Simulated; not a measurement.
```yaml
crystal:
  periodic: [false, false, false]
  atoms:
    - {symbol: C, position_ang: [-1.107270, -1.094249, -0.377900]}
    - {symbol: C, position_ang: [-1.398300, -1.415509, 3.145752]}
    - {symbol: C, position_ang: [-1.101644, 0.485851, -2.300998]}
    - {symbol: C, position_ang: [-1.286137, 0.346913, 1.512520]}
    - {symbol: C, position_ang: [0.479848, -1.108728, -2.294335]}
    - {symbol: C, position_ang: [0.351754, -1.271612, 1.501636]}
    - {symbol: C, position_ang: [0.228303, 0.215281, -4.324131]}
    - {symbol: C, position_ang: [0.549507, 2.122367, -2.879800]}
    - {symbol: C, position_ang: [2.132017, 0.526365, -2.872827]}
    - {symbol: C, position_ang: [0.379628, 2.156855, 1.769597]}
    - {symbol: C, position_ang: [2.146450, 0.411170, 1.763098]}
    - {symbol: C, position_ang: [0.291020, 0.293107, 3.322291]}
    - {symbol: C, position_ang: [-1.884554, -0.192633, -1.256835]}
    - {symbol: C, position_ang: [-0.212019, -1.882920, -1.252277]}
    - {symbol: C, position_ang: [-0.482261, -0.485219, -3.227758]}
    - {symbol: C, position_ang: [-2.201067, -0.513837, 2.297430]}
    - {symbol: C, position_ang: [-0.493647, -2.201935, 2.284894]}
    - {symbol: N, position_ang: [-0.431018, -0.420133, 0.678856]}
    - {symbol: C, position_ang: [-0.593504, -0.606783, 4.079562]}
    - {symbol: C, position_ang: [0.115186, 1.186608, -1.818157]}
    - {symbol: C, position_ang: [-0.495901, 1.182771, 2.445677]}
    - {symbol: C, position_ang: [1.188096, 0.104686, -1.813160]}
    - {symbol: C, position_ang: [1.184050, -0.478972, 2.436222]}
    - {symbol: C, position_ang: [1.216134, 1.196791, -3.811418]}
    - {symbol: C, position_ang: [1.534988, 1.561269, 1.172920]}
    - {symbol: H, position_ang: [-1.807998, -1.787143, 0.033424]}
    - {symbol: H, position_ang: [-2.035759, -2.064356, 3.691148]}
    - {symbol: H, position_ang: [-1.745027, 1.157524, -2.811129]}
    - {symbol: H, position_ang: [-1.845281, 1.004968, 0.903844]}
    - {symbol: H, position_ang: [1.148993, -1.759044, -2.798849]}
    - {symbol: H, position_ang: [1.013314, -1.817474, 0.884830]}
    - {symbol: H, position_ang: [-0.478595, 0.710952, -4.940871]}
    - {symbol: H, position_ang: [0.720252, -0.498084, -4.936365]}
    - {symbol: H, position_ang: [-0.259723, 2.653102, -3.309219]}
    - {symbol: H, position_ang: [1.243692, 2.835002, -2.514530]}
    - {symbol: H, position_ang: [2.657389, -0.289300, -3.296551]}
    - {symbol: H, position_ang: [2.849212, 1.215703, -2.507620]}
    - {symbol: H, position_ang: [-0.174771, 2.705280, 1.048560]}
    - {symbol: H, position_ang: [0.670620, 2.882062, 2.501123]}
    - {symbol: H, position_ang: [2.701927, -0.132665, 1.039519]}
    - {symbol: H, position_ang: [2.867887, 0.707975, 2.496100]}
    - {symbol: H, position_ang: [0.872708, 0.877335, 3.993060]}
    - {symbol: H, position_ang: [-2.615349, -0.791998, -1.738884]}
    - {symbol: H, position_ang: [-2.433142, 0.515789, -0.697153]}
    - {symbol: H, position_ang: [-0.819949, -2.604318, -1.737678]}
    - {symbol: H, position_ang: [0.485341, -2.442987, -0.690132]}
    - {symbol: H, position_ang: [-1.180690, -1.179727, -3.624755]}
    - {symbol: H, position_ang: [-2.832633, -1.071129, 1.654892]}
    - {symbol: H, position_ang: [-2.834869, 0.090097, 2.895313]}
    - {symbol: H, position_ang: [-1.048967, -2.833484, 1.640551]}
    - {symbol: H, position_ang: [0.120524, -2.834540, 2.873567]}
    - {symbol: H, position_ang: [-1.229430, -0.040698, 4.712508]}
    - {symbol: H, position_ang: [-0.015348, -1.239209, 4.705127]}
    - {symbol: H, position_ang: [-0.015543, 1.635596, -0.873360]}
    - {symbol: H, position_ang: [-1.197084, 1.718982, 3.035501]}
    - {symbol: H, position_ang: [1.632101, -0.024605, -0.865840]}
    - {symbol: H, position_ang: [1.729518, -1.179226, 3.018653]}
    - {symbol: H, position_ang: [1.709445, 1.682465, -4.613885]}
    - {symbol: H, position_ang: [2.052360, 2.088101, 0.424276]}
basis:
  gaussian: {orbitals: 6-31G}
magnetization: {spin_polarized: true, initial_magnetization: 1}
hamiltonian: {xc: {name: SPW92}}
accuracy: high
scf: {omitted_lower_state_checks: [starts]}
output: {forces: true}
```

```sh
$ dft run in.yaml --threads 4 --pin off --events-out ev --progress --plain --max-ram 46080MiB --backend cuda --devices 0, --max-vram 37GiB
```

Output, abridged:

```
Functional definition: SPW92
8439 factors; integrals over basis functions are off by at most 1.6e-8 eV
mean field evaluation 1: about -26623.6000 eV, gradient 1.0e2 eV
mean field evaluation 2: about -26488.4112 eV, gradient 2.0e2 eV
mean field evaluation 4: about -26672.8107 eV, gradient 1.9e1 eV
mean field evaluation 8: about -26674.4796 eV, gradient 3.4e-1 eV
mean field evaluation 16: about -26674.3697 eV, gradient 8.3e-4 eV
mean field -26674.36966867 eV, -980.2650047864 hartree, gradient 3.4e-8 eV, S^2 0.751870; 0 other end points of the search recorded, 0 dependent functions left out
reference -26674.36967360 eV, -980.2650049677 hartree; 93, 92 occupied and 200, 201 virtual orbitals, 8439 factors
Total energy: -26674.36967360 eV, -980.2650049677 hartree
Atom 0 force     0.243838     0.247985    -0.456979 eV/Å
Atom 1 force    -0.169684    -0.177566     0.175932 eV/Å
Atom 2 force    -0.427867     0.067897     0.203109 eV/Å
Atom 3 force    -0.135084     0.505977     0.205349 eV/Å
Atom 4 force     0.065672    -0.428509     0.209882 eV/Å
Atom 5 force     0.509327    -0.124127     0.200313 eV/Å
Atom 6 force    -0.011351    -0.012151    -0.040553 eV/Å
Atom 7 force    -0.107761     0.462269    -0.021879 eV/Å
Atom 8 force     0.458948    -0.113948    -0.021280 eV/Å
Atom 9 force     0.027464    -0.106447    -0.119300 eV/Å
Atom 10 force    -0.102682     0.025222    -0.120090 eV/Å
Atom 11 force     0.000132     0.002404     0.276102 eV/Å
Atom 12 force     0.116466     0.016897     0.053787 eV/Å
Atom 13 force     0.025747     0.115221     0.051286 eV/Å
Atom 14 force    -0.168673    -0.169842    -0.576637 eV/Å
Atom 15 force    -0.133914    -0.011571    -0.073645 eV/Å
Atom 16 force    -0.011254    -0.133699    -0.070448 eV/Å
Atom 17 force     0.595304     0.598857    -0.731286 eV/Å
Atom 18 force     0.004984     0.000444     0.161802 eV/Å
Atom 19 force    -0.069461     0.292948     0.369382 eV/Å
Atom 20 force     0.009722     0.272136    -0.063922 eV/Å
Atom 21 force     0.285545    -0.066620     0.371375 eV/Å
Atom 22 force     0.266785     0.009397    -0.068602 eV/Å
Atom 23 force     0.146730     0.141201    -0.671037 eV/Å
Atom 24 force    -0.133843    -0.127730    -0.440012 eV/Å
Atom 25 force    -1.274152    -1.260326     0.801663 eV/Å
Atom 26 force    -1.090165    -1.110044     0.923580 eV/Å
Atom 27 force    -1.086313     1.180810    -0.899751 eV/Å
Atom 28 force    -0.993041     1.213026    -1.062975 eV/Å
Atom 29 force     1.176190    -1.100686    -0.891442 eV/Å
Atom 30 force     1.219018    -0.970020    -1.076301 eV/Å
Atom 31 force    -1.204560     0.842907    -1.080274 eV/Å
Atom 32 force     0.836985    -1.216149    -1.072636 eV/Å
Atom 33 force    -1.381211     0.938520    -0.714714 eV/Å
Atom 34 force     1.170095     1.259064     0.607410 eV/Å
Atom 35 force     0.930532    -1.393539    -0.705353 eV/Å
Atom 36 force     1.268045     1.165151     0.608022 eV/Å
Atom 37 force    -0.979134     0.988420    -1.233242 eV/Å
Atom 38 force     0.434081     1.303828     1.301078 eV/Å
Atom 39 force     1.000005    -0.960120    -1.238957 eV/Å
Atom 40 force     1.300344     0.444706     1.301789 eV/Å
Atom 41 force     1.015553     1.019878     1.122129 eV/Å
Atom 42 force    -1.310736    -1.021596    -0.832956 eV/Å
Atom 43 force    -0.988967     1.242420     1.003597 eV/Å
Atom 44 force    -1.037022    -1.297364    -0.838789 eV/Å
Atom 45 force     1.222307    -1.007605     1.006800 eV/Å
Atom 46 force    -1.201177    -1.195377    -0.639549 eV/Å
Atom 47 force    -1.141600    -0.972216    -1.119675 eV/Å
Atom 48 force    -1.104837     1.039523     0.994162 eV/Å
Atom 49 force    -0.968413    -1.143129    -1.124891 eV/Å
Atom 50 force     1.057373    -1.101388     0.978080 eV/Å
Atom 51 force    -1.093847     0.964931     1.120705 eV/Å
Atom 52 force     0.984213    -1.088173     1.106944 eV/Å
Atom 53 force    -0.194753     0.756135     1.728341 eV/Å
Atom 54 force    -1.239647     0.916444     1.058744 eV/Å
Atom 55 force     0.748995    -0.195380     1.731380 eV/Å
Atom 56 force     0.934251    -1.236613     1.046606 eV/Å
Atom 57 force     0.828767     0.815141    -1.345201 eV/Å
Atom 58 force     0.877731     0.892180    -1.366974 eV/Å
Dipole moment:    -0.162254    -0.163846     0.179372 e Å
Checks for a lower state left out: starts
```

Hardware: 4 threads of AMD EPYC 7R13 on a shared host and a share (37 GiB) of an NVIDIA H100 80GB HBM3. Wall time 13 s, peak host memory 2.1 GiB.
